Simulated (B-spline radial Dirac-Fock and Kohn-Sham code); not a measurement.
**EELS cross sections of the No N4 (4d3/2) edge**

System: neutral nobelium, 1s2 2s2 2p6 3s2 3p6 3d10 4s2 4p6 4d10 4f14 5s2 5p6 5d10 5f14 6s2 6p6 7s2. Method: the first Born approximation with generalised oscillator strengths from a Dirac-Hartree-Slater potential (longitudinal and transverse terms; continuum final states only, so no white lines or fine structure). Computed with a radial atomic solver. The edge is taken at 1138.6 eV (orbital energy of the model).

Edge shape dσ/dE in barn per eV:

```tsv
E − edge (eV)	80 kV, 50 mrad	300 kV, 10 mrad	300 kV, 50 mrad
1	2.07	0.538	1.56
3	2.03	0.586	1.48
6	2.21	0.715	1.56
10	2.66	0.945	1.82
15	3.27	1.24	2.19
20	3.73	1.46	2.47
30	4.19	1.67	2.75
40	4.36	1.76	2.86
50	4.46	1.80	2.92
65	4.56	1.82	2.99
80	4.66	1.80	3.08
100	4.90	1.80	3.29
125	5.26	1.79	3.60
150	5.40	1.76	3.77
200	5.19	1.64	3.71
250	4.80	1.51	3.49
300	4.39	1.38	3.26
```

For the first setting the maximum lies 150 eV above the edge, a delayed edge: the centrifugal barrier keeps slow electrons of high angular momentum away from the core. The intensity 300 eV above the edge is 81 % of the maximum.
